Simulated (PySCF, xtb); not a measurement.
Al(OH)3(PH3) (AlH6O3P), SMILES P.[OH][Al]([OH])[OH] (of its parts, which are bonded in the computed structure), neutral, multiplicity 1.

GFN2-xTB in xtb at its own geometry gives an orbital gap of 5.48 eV and a dipole moment of 1.89 D.

The structure is a stationary point at PBE0-D3(BJ)/def2-SVP. The structure was generated by enumeration; whether it is a known compound was not checked. One conformer was computed; it need not be the lowest.

**Question.** What does B3LYP/def2-TZVP in PySCF give? (An estimate is asked for; the answer gives what the named calculation found.)

**Answer.** gap 7.51 eV (levels -7.69 and -0.19 eV), dipole 2.68 D.
